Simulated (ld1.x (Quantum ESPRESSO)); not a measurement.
## revPBE ultrasoft dataset for Np, scalar-relativistic all-electron reference.

ld1.x (Quantum ESPRESSO) 7.5 was run on this input:

```
&input
   title='Np', zed=93., rel=1, dft='REVPBE', iswitch=3,
   config='[Rn] 5f5 6d0 7s2 7p0',
   nld=4, rlderiv=3.10, eminld=-5.0, emaxld=5.0, deld=0.02
 /
 &inputp
   pseudotype=3, tm=.true., lloc=-1, rcloc=2.45,
   nlcc=.true., rcore=0.70,
   which_augfun='PSQ', rmatch_augfun=1.10,
   file_pseudopw='Np.UPF', file_wfcaegen='ae.wfc', file_wfcncgen='nc.wfc', file_beta='beta', file_chi='chi', file_wfcusgen='us.wfc'
 /
8
6S  1  0   2.00   0.00  2.10  2.35  0.0
7S  2  0   2.00   0.00  2.10  2.35  0.0
6P  2  1   6.00   0.00  2.35  2.85  0.0
7P  3  1   0.00   0.00  2.35  2.85  0.0
6D  3  2   0.00   0.00  2.10  2.85  0.0
6D  3  2   0.00   0.45  2.10  2.85  0.0
5F  4  3   5.00   0.00  1.00  1.15  0.0
5F  4  3   0.00   0.80  1.00  1.15  0.0
 &test
   configts(1)='5f5 6s2 6p6 6d0 7s2 7p0'
 /
```

Command:

```bash
ld1.x < Np.in > Np.out
```

Resulting log (shortened: banner, matrices, multipoles, cross overlaps and the repeated all-electron block are left out):

```
Program LD1 v.7.5
     --------------------------- All-electron run ----------------------------

     Np
     scalar relativistic calculation

     atomic number is 93.00
     dft =REVPBE   lsd =0 sic =0 latt =0  beta=0.20 tr2=1.0E-14
     Exchange-correlation= REVPBE
                           (   1   4   4   4   0   0   0)
     mesh =1293 r(mesh) = 101.23054 a.u. xmin = -7.00 dx = 0.01250
     1 Ry =  13.60569312 eV, c = 137.03599908

     n l     nl                  e(Ry)          e(Ha)          e(eV)
     1 0     1S 1( 2.00)     -8763.1604     -4381.5802   -119228.8709
     2 0     2S 1( 2.00)     -1645.0940      -822.5470    -22382.6435
     2 1     2P 1( 6.00)     -1360.2670      -680.1335    -18507.3751
     3 0     3S 1( 2.00)      -416.6672      -208.3336     -5669.0460
     3 1     3P 1( 6.00)      -337.8642      -168.9321     -4596.8772
     4 0     4S 1( 2.00)      -106.7176       -53.3588     -1451.9670
     4 1     4P 1( 6.00)       -81.0057       -40.5029     -1102.1393
     3 2     3D 1(10.00)      -270.9509      -135.4755     -3686.4750
     5 0     5S 1( 2.00)       -23.6466       -11.8233      -321.7285
     5 1     5P 1( 6.00)       -15.6691        -7.8345      -213.1885
     4 2     4D 1(10.00)       -55.6164       -27.8082      -756.6998
     6 0     6S 1( 2.00)        -3.4664        -1.7332       -47.1633
     5 2     5D 1(10.00)        -7.4001        -3.7001      -100.6836
     4 3     4F 1(14.00)       -28.8465       -14.4233      -392.4771
     6 1     6P 1( 6.00)        -1.6058        -0.8029       -21.8482
     5 3     5F 1( 5.00)        -0.1004        -0.0502        -1.3662
     6 2     6D 1( 0.00)        -0.1033        -0.0516        -1.4052
     7 0     7S 1( 2.00)        -0.2771        -0.1385        -3.7697
     7 1     7P 1( 0.00)        -0.0720        -0.0360        -0.9792

     final scf error:  1.2E-15 reached in  37 iterations

     Etot =  -57535.814156 Ry,  -28767.907078 Ha, -782814.630990 eV

     Ekin =   68085.341368 Ry,   34042.670684 Ha,  926348.260828 eV
     Encl = -146049.368842 Ry,  -73024.684421 Ha,-1987102.893277 eV
     Eh   =   21392.081738 Ry,   10696.040869 Ha,  291054.099395 eV
     Exc  =    -963.868420 Ry,    -481.934210 Ha,  -13114.097935 eV

     normalization and overlap integrals

     s(1S/1S) =  1.000000  <r> =   0.0134  <r2> =    0.0003  r(max) =   0.0080
     s(2S/2S) =  1.000000  <r> =   0.0563  <r2> =    0.0038  r(max) =   0.0476
     s(2P/2P) =  1.000000  <r> =   0.0527  <r2> =    0.0034  r(max) =   0.0410
     s(3S/3S) =  1.000000  <r> =   0.1454  <r2> =    0.0242  r(max) =   0.1343
     s(3P/3P) =  1.000000  <r> =   0.1500  <r2> =    0.0261  r(max) =   0.1377
     s(4S/4S) =  1.000000  <r> =   0.3145  <r2> =    0.1116  r(max) =   0.2989
     s(4P/4P) =  1.000000  <r> =   0.3394  <r2> =    0.1307  r(max) =   0.3222
     s(3D/3D) =  1.000000  <r> =   0.1365  <r2> =    0.0218  r(max) =   0.1127
     s(5S/5S) =  1.000000  <r> =   0.6528  <r2> =    0.4761  r(max) =   0.6172
     s(5P/5P) =  1.000000  <r> =   0.7361  <r2> =    0.6079  r(max) =   0.6907
     s(4D/4D) =  1.000000  <r> =   0.3520  <r2> =    0.1425  r(max) =   0.3222
     s(6S/6S) =  1.000000  <r> =   1.4492  <r2> =    2.3476  r(max) =   1.3230
     s(5D/5D) =  1.000000  <r> =   0.8637  <r2> =    0.8473  r(max) =   0.7826
     s(4F/4F) =  1.000000  <r> =   0.3474  <r2> =    0.1411  r(max) =   0.2808
     s(6P/6P) =  1.000000  <r> =   1.8120  <r2> =    3.7056  r(max) =   1.5958
     s(5F/5F) =  1.000000  <r> =   1.5352  <r2> =    3.1512  r(max) =   1.0304
     s(6D/6D) =  1.000000  <r> =   3.6964  <r2> =   17.0063  r(max) =   2.5028
     s(7S/7S) =  1.000000  <r> =   4.1959  <r2> =   20.0013  r(max) =   3.5516
     s(7P/7P) =  1.000000  <r> =   6.5822  <r2> =   50.1389  r(max) =   5.2326

     ------------------------ End of All-electron run ------------------------

     --------------------- Generating US pseudopotential ---------------------

      Generating local potential from pseudized AE potential:
      Matching radius rcloc =   2.4500

      Local pseudo, rcloc= 2.441 Estimated cut-off energy=     4.26 Ry

      Computing core charge for nlcc:

       r > 0.71 : true rho core
       r < 0.71 : rho core = a sin(br)/r    a=  64.11  b=   3.17

      Integrated core pseudo-charge :  25.51
      Wfc-us  6S rcutus= 2.322  Estimated cut-off energy=    10.35 Ry
      Wfc-us  7S rcutus= 2.322  Estimated cut-off energy=    20.70 Ry
      Wfc-us  6P rcutus= 2.836  Estimated cut-off energy=    10.67 Ry
      Wfc-us  7P rcutus= 2.836  Estimated cut-off energy=    19.57 Ry
      Wfc-us  6D rcutus= 2.836  Estimated cut-off energy=    13.93 Ry
      Wfc-us  6D rcutus= 2.836  Estimated cut-off energy=    15.51 Ry
      Wfc-us  5F rcutus= 1.153  Estimated cut-off energy=   115.52 Ry
      Wfc-us  5F rcutus= 1.153  Estimated cut-off energy=   117.64 Ry

     Q pseudized with Bessel functions
     Expected ecutrho=     492.0695 due to l1=  3   l2=  3

     ------------------- End of pseudopotential generation -------------------

     Computing logarithmic derivative in   3.11482
     Computing logarithmic derivative in   3.11482
     Computing the partial wave expansion
     R is outside the sphere for l=    0 j= 0.00
     R is outside the sphere for l=    0 j= 0.00
     R is outside the sphere for l=    1 j= 0.00
     R is outside the sphere for l=    1 j= 0.00
     R is outside the sphere for l=    2 j= 0.00
     R is outside the sphere for l=    2 j= 0.00
     R is outside the sphere for l=    3 j= 0.00
     R is outside the sphere for l=    3 j= 0.00

     ---------------------- Testing the pseudopotential ----------------------

     Np
     scalar relativistic calculation

     atomic number is 93.00   valence charge is 15.00
     dft =REVPBE   lsd =0 sic =0 latt =0  beta=0.20 tr2=1.0E-14
     mesh =1293 r(mesh) = 101.23054 xmin = -7.00 dx = 0.01250

     n l     nl             e AE (Ry)        e PS (Ry)    De AE-PS (Ry)
     4 3     5F   1( 5.00)       -0.10041       -0.10038       -0.00003
     1 0     6S   1( 2.00)       -3.46644       -3.46641       -0.00004
     2 1     6P   1( 6.00)       -1.60582       -1.60579       -0.00003
     3 2     6D   1( 0.00)       -0.10328       -0.10324       -0.00003
     2 0     7S   1( 2.00)       -0.27707       -0.27706       -0.00001
     3 1     7P   1( 0.00)       -0.07197       -0.07197       -0.00000

     eps = 4.5E-15  iter =  8

     Etot =  -57535.814156 Ry,  -28767.907078 Ha, -782814.630990 eV
     Etotps =  -194.890632 Ry,     -97.445316 Ha,   -2651.622138 eV

     Ekin =      69.965666 Ry,      34.982833 Ha,     951.931386 eV
     Encl =    -256.220161 Ry,    -128.110080 Ha,   -3486.052881 eV
     Ehrt =     109.365634 Ry,      54.682817 Ha,    1487.995254 eV
     Ecxc =     -92.356803 Ry,     -46.178401 Ha,   -1256.578313 eV
     (Ecc =     -70.932739 Ry,     -35.466369 Ha,    -965.089076 eV)
     Epseu=     -25.644969 Ry,     -12.822485 Ha,    -348.917584 eV

     ---------------------- End of pseudopotential test ----------------------
```

The ghost test of this file was not conclusive. Its overlap operator is not positive definite in a basis up to 400 Ry (lowest eigenvalue s -0.0044, p -0.07), so the file is unfit for use: the generalised eigenproblem breaks down once the basis is large enough, and its test numbers describe a broken file.

Generation and configuration tests took about 2.4 s on one core of a shared server CPU.

Transferability test of the new file with ld1.x, input:

```
&input
   title='Np', zed=93., rel=1, dft='REVPBE', iswitch=2,
   config='[Rn] 5f5 6d0 7s2 7p0'
 /
 &test
   file_pseudo='Np.UPF', nconf=8,
   configts(1)='5f5 6s2 6p6 6d0 7s2 7p0',
   configts(2)='5f4 6s2 6p6 6d1 7s2 7p0',
   configts(3)='5f4 6s2 6p6 6d1 7s1 7p0',
   configts(4)='5f4 6s2 6p6 6d1 7s0 7p0',
   configts(5)='5f4 6s2 6p6 6d0 7s2 7p0',
   configts(6)='5f4 6s2 6p6 6d0 7s2 7p1',
   configts(7)='5f3 6s2 6p6 6d0 7s0 7p0',
   configts(8)='5f5 6s2 6p6 6d0 7s1 7p0'
 /
```

```bash
ld1.x < Np.test.in > Np.test.out
```

Pseudopotential blocks of its output, shortened (energy terms left out):

```
     ---------------------- Testing the pseudopotential ----------------------

     n l     nl             e AE (Ry)        e PS (Ry)    De AE-PS (Ry)
     4 3     5F   1( 5.00)       -0.10041       -0.10038       -0.00003
     1 0     6S   1( 2.00)       -3.46644       -3.46641       -0.00004
     2 1     6P   1( 6.00)       -1.60582       -1.60579       -0.00003
     3 2     6D   1( 0.00)       -0.10328       -0.10324       -0.00003
     2 0     7S   1( 2.00)       -0.27707       -0.27706       -0.00001
     3 1     7P   1( 0.00)       -0.07197       -0.07197       -0.00000

     eps = 4.4E-15  iter =  8

     Etot =  -57535.814156 Ry,  -28767.907078 Ha, -782814.630990 eV
     Etotps =  -194.890632 Ry,     -97.445316 Ha,   -2651.622138 eV

     ---------------------- End of pseudopotential test ----------------------
```

The test run then stopped with an error in chargeps: “negative rho”.
